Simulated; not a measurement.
Isolated molecules relaxed with PBE0-D4/def2-TZVP; ΔE leaves out vibrations. CCSD(T)/CBS is the MP2 limit (def2-TZVPP, def2-QZVPP) plus CCSD(T) − MP2 in def2-TZVPP, frozen cores. This one scheme is used for every species. DFT in def2-TZVPP. For Ge outer-core shells are correlated without core-valence functions, which leaves a few kJ/mol of doubt a bond. Scalar relativity is left out up to krypton. One conformer a species, not always the lowest.

Consider the formal exchange of groups at the Al–C bond: `[OH][AlH][CH2][GeH3]` + `[SiH3]P` → `[OH][AlH][SiH2]P` + `[CH3][GeH3]`.

`[OH][AlH][CH2][GeH3]`:

```xyz
11

O    -1.664   -0.306   -1.936
Al   -1.484   -0.254   -0.248
C    -0.035    0.831    0.438
Ge    1.681   -0.106    0.530
H    -2.333   -0.828   -2.374
H    -2.467   -1.097    0.668
H     0.115    1.711   -0.195
H    -0.267    1.176    1.450
H     1.526   -1.423    1.319
H     2.175   -0.452   -0.886
H     2.752    0.749    1.234
```

`[SiH3]P`:

```xyz
7

Si    0.295   -0.732   -0.219
P    -1.143    0.954    0.198
H     0.163   -1.104   -1.652
H    -0.102   -1.893    0.619
H     1.715   -0.396    0.064
H    -0.352    1.921   -0.478
H    -0.576    1.249    1.467
```

`[OH][AlH][SiH2]P`:

Z-matrix (Å, degrees):
```
Si
Al 1 2.436
P 1 2.276 2 110.2
H 1 1.490 2 114.2 3 119.2
H 1 1.492 2 113.0 3 -117.5
O 2 1.698 1 115.7 3 -91.6
H 2 1.590 1 124.8 3 82.9
H 3 1.422 1 94.8 2 -46.5
H 3 1.422 1 94.8 2 47.2
H 6 0.956 2 123.4 1 174.9
```

`[CH3][GeH3]`:

Cartesian coordinates in Å:
```
C -0.912 0.347 -0.349
Ge 0.807 -0.307 0.309
H -1.722 -0.283 0.019
H -1.083 1.369 -0.009
H -0.929 0.335 -1.439
H 0.832 -0.296 1.848
H 1.953 0.583 -0.205
H 1.053 -1.748 -0.173
```

| level | ΔE (kJ/mol) |
| --- | --- |
| PBE | -11.6 |
| RPA@PBE/def2-TZVPP | 3.3 |

**Question.** What does CCSD(T)/CBS give? (Estimate.)

**Answer.** The program gave: +3.2 kJ/mol. The listed levels differ from it by -14.8, 0.1 kJ/mol.

Largest T1 diagnostic among the species: 0.014.

Leaving LDA and LC-ωPBE aside and taking each functional with its dispersion term where it has one, the values, not all of them listed here, spread over 19.5 kJ/mol, from PBE-D4 to ωB97M-V. LDA lies +4.5 kJ/mol from PBE without D4. From BLYP to BHLYP (50 % exact exchange), in def2-TZVPP and without D4, ΔE moves by +7.2 kJ/mol.

CCSD(T)/CBS has its own doubt, a few kJ/mol and more with outer-core shells, so smaller differences from it don't rank the levels.

Wall-clock times of runs on species here (7 to 11 atoms): PBE-D4/def2-TZVPP single point (4 runs), 2.2 to 4.1 s each on 2 to 4 threads; PBE0-D4/def2-TZVPP single point (4 runs), 2.1 to 5 s each on 2 to 4 threads; wB97M-V/def2-TZVPP single point (4 runs), 7.5 to 19 s each on 2 to 4 threads; CCSD(T)/def2-QZVPP single point, 16 s on one NVIDIA H100 GPU, with 2 threads; PBE0-D4/def2-TZVP relaxation (4 runs), 9.5 s to 2.6 min each on 2 to 4 threads; PBE0-D4/def2-TZVP vibrational analysis (4 runs), 84 s to 3.2 min each on 2 to 4 threads. They ran on Arm Neoverse V1 or Arm Neoverse V2 (where recorded). Some hosts and some GPUs were shared, so the times are rough. The program was a development build.
